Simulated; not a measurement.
Reactions of `[SiH3]BOC[SiH3]`.

Calculated with an electronic-structure code (gas phase, PBE0-D4/def2-TZVP geometries, no zero-point term in ΔE). CBS: MP2 limit from def2 TZ/QZ plus the TZ coupled-cluster correction, frozen cores. This one scheme is used for every species. Functionals use def2-TZVPP. def2 core potentials past Kr. For Cd, Ga, Ge outer-core shells are correlated without core-valence functions, which leaves a few kJ/mol of doubt a bond. Scalar relativity is left out up to krypton. One conformer a species, not always the lowest.

| reaction | B2PLYP (kcal/mol) | CCSD/CBS(def2) (kcal/mol) |
| --- | --- | --- |
| `[SiH3]BOC[SiH3]` + `C=C=C(O)Cl` → `C=C=C(Cl)O[SiH3]` + `BOC[SiH3]` | -27.4 | -26.9 |
| `[SiH3]BOC[SiH3]` + NH₃ → `NC[SiH3]` + `OB[SiH3]` | -3.4 | -3.5 |
| `[SiH3]BOC[SiH3]` + `BN[SiH2]C` → `BN([SiH3])[SiH2]C` + `COB[SiH3]` | -15.4 | -16.1 |
| `[SiH3]BOC[SiH3]` + `NBF` → `FBN[SiH3]` + `COB[SiH3]` | -16.3 | -16.3 |
| `[SiH3]BOC[SiH3]` + `[OH][Cd][OH]` → `[OH][Cd][O][SiH3]` + `BOC[SiH3]` | -33.2 | -32.4 |
| `[SiH3]BOC[SiH3]` + `OCCO` → `OCCO[SiH3]` + `BOC[SiH3]` | -28.7 | -28.1 |
| `[SiH3]BOC[SiH3]` + `C[SiH2]O` → `O[SiH2]CC[SiH3]` + `OB[SiH3]` | -10.4 | -11.8 |
| `[SiH3]BOC[SiH3]` + `[GaH2][GeH3]` → `[SiH3][GeH2][GaH2]` + `BOC[SiH3]` | -12.5 | -12.8 |
| `[SiH3]BOC[SiH3]` + `OC(S)S` → `OC([SiH3])(S)S` + `COB[SiH3]` | 0.3 | 0.0 |
| `[SiH3]BOC[SiH3]` + `CCBO` → `CCBO[SiH3]` + `BOC[SiH3]` | -27.6 | -27.3 |

Problem. Give the CCSD(T)/CBS values in the same order. (An estimate is asked.)

Solution. The calculation gave: -26.2, -2.8, -15.9, -15.7, -31.3, -27.2, -11.8, -12.6, -0.4, -26.2 kcal/mol.

Largest T1 diagnostic: 0.017, for `[OH][Cd][OH]`.

Wall times of runs on species here (4 to 15 atoms): PBE0-D4/def2-TZVPP single point (24 runs), 0.45 to 5.5 s each on 2 to 4 threads, plus one NVIDIA H100 GPU for 2 of the runs; PBE0-D4/def2-TZVP vibrational analysis (21 runs), 7.5 s to 4 min each on 2 to 4 threads, plus one NVIDIA H100 GPU for 3 of the runs. They ran on various AMD EPYC, Arm Neoverse and Intel Xeon processors (where recorded). Some hosts and some GPUs were shared with other jobs. The program was a development build.
